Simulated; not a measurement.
Md3+, 98 electrons, occupied as [Rn] 5f12.

Calculated with a radial shooting solver on a logarithmic mesh with Libxc functionals: Dirac Kohn-Sham, PBE, spin-unpolarised, spherical densities, finite nucleus; open shells are shared between the two j in proportion to 2j + 1; Fermi nuclear charge, rms radius 5.89 fm (estimated from 0.836 A^(1/3) + 0.57 fm).

Energy parts (eV):
part                       energy
total                  -974423.64
kinetic                1263202.34
electron-nucleus      -2577800.58
Hartree                 355712.81
exchange-correlation    -15538.20

Orbitals (lengths in bohr, moments of r in powers of bohr; <r^-3> diverges for s and p1/2; r(90%) holds 90 % of the orbital's charge):
| orbital | occ. | eigenvalue (eV) | <r^-3> | <1/r> | r(90%) | <r> | small-component weight |
|---|---|---|---|---|---|---|---|
| 1s1/2 | 2 | -145794.9 | - | 146.4 | 0.0221 | 0.01181 | 1.59e-01 |
| 2s1/2 | 2 | -28271.05 | - | 37.89 | 0.0777 | 0.04866 | 3.82e-02 |
| 2p1/2 | 2 | -27397.88 | - | 37.99 | 0.0666 | 0.03877 | 3.85e-02 |
| 2p3/2 | 4 | -21239.65 | 49880 | 25.42 | 0.0819 | 0.05031 | 3.11e-02 |
| 3s1/2 | 2 | -7362.920 | - | 13.61 | 0.189 | 0.1274 | 1.33e-02 |
| 3p1/2 | 2 | -6952.650 | - | 13.55 | 0.181 | 0.1188 | 1.33e-02 |
| 3p3/2 | 4 | -5499.467 | 12900 | 10.21 | 0.209 | 0.1394 | 1.11e-02 |
| 3d3/2 | 4 | -4853.725 | 2318 | 10.11 | 0.186 | 0.1196 | 1.10e-02 |
| 3d5/2 | 6 | -4576.718 | 1678 | 9.509 | 0.194 | 0.1255 | 1.05e-02 |
| 4s1/2 | 2 | -1994.051 | - | 5.839 | 0.393 | 0.2746 | 5.00e-03 |
| 4p1/2 | 2 | -1801.594 | - | 5.737 | 0.393 | 0.2712 | 4.91e-03 |
| 4p3/2 | 4 | -1405.344 | 3585 | 4.593 | 0.448 | 0.3103 | 4.07e-03 |
| 4d3/2 | 4 | -1101.725 | 616.8 | 4.421 | 0.449 | 0.3037 | 3.85e-03 |
| 4d5/2 | 6 | -1031.783 | 433.0 | 4.209 | 0.464 | 0.3148 | 3.66e-03 |
| 4f5/2 | 6 | -631.6988 | 112.9 | 3.974 | 0.456 | 0.2970 | 3.31e-03 |
| 4f7/2 | 8 | -612.1527 | 104.2 | 3.894 | 0.463 | 0.3023 | 3.24e-03 |
| 5s1/2 | 2 | -482.4368 | - | 2.656 | 0.785 | 0.5567 | 1.75e-03 |
| 5p1/2 | 2 | -402.2008 | - | 2.546 | 0.813 | 0.5724 | 1.65e-03 |
| 5p3/2 | 4 | -298.6663 | 930.3 | 2.106 | 0.929 | 0.6542 | 1.33e-03 |
| 5d3/2 | 4 | -181.1681 | 137.9 | 1.888 | 1.03 | 0.7130 | 1.10e-03 |
| 5d5/2 | 6 | -165.8764 | 94.81 | 1.802 | 1.08 | 0.7407 | 1.03e-03 |
| 5f5/2 | 5.14286 | -36.7241 | 13.81 | 1.303 | 1.61 | 1.020 | 5.79e-04 |
| 5f7/2 | 6.85714 | -34.4526 | 12.34 | 1.264 | 1.67 | 1.051 | 5.49e-04 |
| 6s1/2 | 2 | -91.0731 | - | 1.110 | 1.73 | 1.219 | 4.30e-04 |
| 6p1/2 | 2 | -66.6882 | - | 0.9918 | 1.94 | 1.346 | 3.49e-04 |
| 6p3/2 | 4 | -50.0391 | 139.4 | 0.8061 | 2.31 | 1.599 | 2.45e-04 |

The highest occupied level is 5f7/2 at -34.453 eV. Summed over all electrons, <r^2> = 47.63 bohr^2, which gives a Langevin (diamagnetic) susceptibility term of -37.7 x 10^-6 cm^3/mol.

Cost: the calculation behind this took 0.15 s (wall time) on one thread (processor not recorded).
